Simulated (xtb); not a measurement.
C8H11, charge +1, singlet, from a rough starting geometry (a state made from the parent by changing its charge); GFN2-xTB (xtb).

xtb was given this input:
```
$ xtb mol.xyz --gfn 2 --chrg 1 --opt vtight --json

# file mol.xyz
19

C     -0.70321567     1.27877774     0.06586326
C      0.41343219     1.66484832     0.17726060
C      1.74236213     0.86581729     0.05176507
C      1.54690856    -0.62160428    -0.41241504
C      0.68827988    -1.36299514     0.56898699
C     -0.65710641    -1.37327998     0.58581879
C     -1.51024329    -0.76371631    -0.45672527
C     -1.95353159     0.74708775    -0.03992807
H      0.66296202     2.70816696     0.35000160
H      2.22019337     0.96235455     0.99002007
H      2.37509961     1.38599366    -0.65043576
H      1.12483159    -0.63658970    -1.36661487
H      2.51967395    -1.09360089    -0.47259219
H      1.24592954    -1.91726451     1.37679887
H     -1.16678965    -1.92238171     1.36985663
H     -0.97943739    -0.65990018    -1.39620107
H     -2.45426347    -1.29169804    -0.57223171
H     -2.52042198     0.64203419     0.90787358
H     -2.64226070     1.11672569    -0.84300466
```

Write the output that xtb gives for this input, abridged.


```
   ID    Z sym.   atoms
    1    6 C      1-8
    2    1 H      9-19

           -------------------------------------------------
          |                Calculation Setup                |
           -------------------------------------------------

           -------------------------------------------------
          |                 G F N 2 - x T B                 |
           -------------------------------------------------

          ...................................................
          :                      SETUP                      :
          :.................................................:
          :  # basis functions                  43          :
          :  # atomic orbitals                  43          :
          :  # shells                           27          :
          :  # electrons                        42          :
          :  max. iterations                   250          :
          :  Hamiltonian                  GFN2-xTB          :
          :  restarted?                      false          :
          :  GBSA solvation                  false          :
          :  PC potential                    false          :
          :  electronic temp.          300.0000000     K    :
          :  accuracy                    1.0000000          :
          :  -> integral cutoff          0.2500000E+02      :
          :  -> integral neglect         0.1000000E-07      :
          :  -> SCF convergence          0.1000000E-05 Eh   :
          :  -> wf. convergence          0.1000000E-03 e    :
          :  Broyden damping             0.4000000          :
          :  net charge                          1          :
          :  unpaired electrons                  0          :
          ...................................................

 iter      E             dE          RMSdq      gap      omega  full diag
   1    -22.5615230 -0.225615E+02  0.487E+00    3.20       0.0  T
   2    -22.6084739 -0.469509E-01  0.297E+00    1.27       1.0  T
   3    -22.5895528  0.189212E-01  0.205E+00    1.96       1.0  T
   4    -22.6342584 -0.447056E-01  0.416E-01    1.33       1.0  T
   5    -22.6355270 -0.126868E-02  0.211E-01    1.34       1.0  T
   6    -22.6362601 -0.733038E-03  0.664E-02    1.36       1.0  T
   7    -22.6362816 -0.215670E-04  0.271E-02    1.37       1.0  T
   8    -22.6362851 -0.348196E-05  0.741E-03    1.37       3.1  T
   9    -22.6362855 -0.359676E-06  0.272E-03    1.38       8.4  T
[...]
 * total energy  :   -22.1958730 Eh     change       -0.7781515E-04 Eh
 * total energy  :   -22.1959084 Eh     change       -0.3537761E-04 Eh
 * total energy  :   -22.1959221 Eh     change       -0.1369510E-04 Eh
 * total energy  :   -22.1959273 Eh     change       -0.5185483E-05 Eh
 * total energy  :   -22.1959292 Eh     change       -0.1891868E-05 Eh
 * total energy  :   -22.1959303 Eh     change       -0.1099611E-05 Eh
 * total energy  :   -22.1959310 Eh     change       -0.7162458E-06 Eh
 * total energy  :   -22.1959314 Eh     change       -0.4697934E-06 Eh
 * total energy  :   -22.1959316 Eh     change       -0.1910443E-06 Eh
 * total energy  :   -22.1959316 Eh     change        0.6629749E-07 Eh
 * total energy  :   -22.1959317 Eh     change       -0.1511470E-06 Eh
 * total energy  :   -22.1959317 Eh     change       -0.3021884E-07 Eh
   *** GEOMETRY OPTIMIZATION CONVERGED AFTER 17 ITERATIONS ***
         :: total energy             -22.195931749450 Eh    ::
[...]
     #   Z sym  total        # sym  WBO       # sym  WBO       # sym  WBO
 ---------------------------------------------------------------------------
     1   6 C    3.797 --     2 C    2.087     8 C    1.246     7 C    0.171
     2   6 C    3.984 --     1 C    2.087     3 C    0.924     9 H    0.826
     3   6 C    3.964 --     4 C    0.998    11 H    0.945    10 H    0.938
                             2 C    0.924
     4   6 C    3.989 --     5 C    1.020     3 C    0.998    12 H    0.959
                            13 H    0.958
     5   6 C    3.987 --     6 C    1.925     4 C    1.020    14 H    0.963
     6   6 C    3.983 --     5 C    1.925     7 C    1.031    15 H    0.963
     7   6 C    3.948 --     6 C    1.031    16 H    0.960    17 H    0.921
                             8 C    0.777     1 C    0.171
     8   6 C    3.973 --     1 C    1.246    18 H    0.926    19 H    0.920
                             7 C    0.777
     9   1 H    0.965 --     2 C    0.826
    10   1 H    0.988 --     3 C    0.938
    11   1 H    0.989 --     3 C    0.945
    12   1 H    0.996 --     4 C    0.959
    13   1 H    0.992 --     4 C    0.958
    14   1 H    0.994 --     5 C    0.963
    15   1 H    0.995 --     6 C    0.963
    16   1 H    0.992 --     7 C    0.960
    17   1 H    0.985 --     7 C    0.921
    18   1 H    0.983 --     8 C    0.926
    19   1 H    0.982 --     8 C    0.920
 ---------------------------------------------------------------------------

Topologies differ in total number of bonds
Writing topology from bond orders to xtbtopo.mol

molecular dipole:
                 x           y           z       tot (Debye)
 q only:       -0.500       1.125      -0.022
   full:       -0.581       1.325      -0.038       3.680
molecular quadrupole (traceless):
                xx          xy          yy          xz          yz          zz
 q only:        8.224       1.692       0.487       1.164       0.447      -8.711
  q+dip:       10.444       2.923      -1.409       1.579      -0.440      -9.035
   full:        8.239       1.903       0.489       1.354       0.357      -8.728

optimized geometry written to: xtbopt.xyz

           -------------------------------------------------
          | TOTAL ENERGY              -22.195931749450 Eh   |
          | GRADIENT NORM               0.000055439774 Eh/α |
          | HOMO-LUMO GAP               1.367058465048 eV   |
           -------------------------------------------------

normal termination of xtb
```
